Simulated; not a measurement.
The numbers below are computed, except where a source is named.
All-electron atom: Co in [Ar] 3d7 4s2.

Code: a radial shooting solver on a logarithmic mesh with Libxc functionals. Model: non-relativistic Kohn-Sham, PW91, spin-polarised, spherical densities, point nucleus; open shells are filled with parallel spins first.

Energy parts (Ry):
| part | energy |
|---|---|
| total | -2765.66430 |
| kinetic | 2763.50166 |
| electron-nucleus | -6590.07822 |
| Hartree | 1179.47480 |
| exchange-correlation | -118.56253 |

Orbitals (lengths in bohr, moments of r in powers of bohr; <r^-3> diverges for s and p1/2):
orbital  occ.  eigenvalue (Ry)  <r^-3>     <r^2>
1s up       1        -552.5115       -  0.004341
1s down     1        -552.5114       -  0.004341
2s up       1        -64.94186       -   0.07903
2s down     1        -64.82453       -   0.07885
2p up       3        -56.38656   527.5   0.06287
2p down     3        -56.29899   528.7   0.06268
3s up       1         -7.44057       -    0.7065
3s down     1         -7.19937       -    0.7111
3p up       3         -4.88570   66.51    0.7904
3p down     3         -4.64910   65.69    0.7996
3d up       5         -0.71947   6.052     1.450
3d down     2         -0.50898   5.717     1.683
4s up       1         -0.41661       -     9.649
4s down     1         -0.37764       -     10.54
4p up       0         -0.10618   1.881     22.36
4p down     0         -0.09379   1.529     25.41

The highest occupied level is 4s down at -5.138 eV. Virial ratio -V/T = 2.00078. Spin moment in Bohr magnetons: 3. For comparison, the ionisation energy in NIST's Atomic Spectra Database is 7.881 eV (measured). In exact Kohn-Sham theory the highest level is minus the ionisation energy, but local and semilocal functionals leave it too shallow, through self-interaction and a potential that decays too fast; potentials with the right tail come closer.

Timing: the calculation behind this took 0.25 s on one thread (processor not recorded).
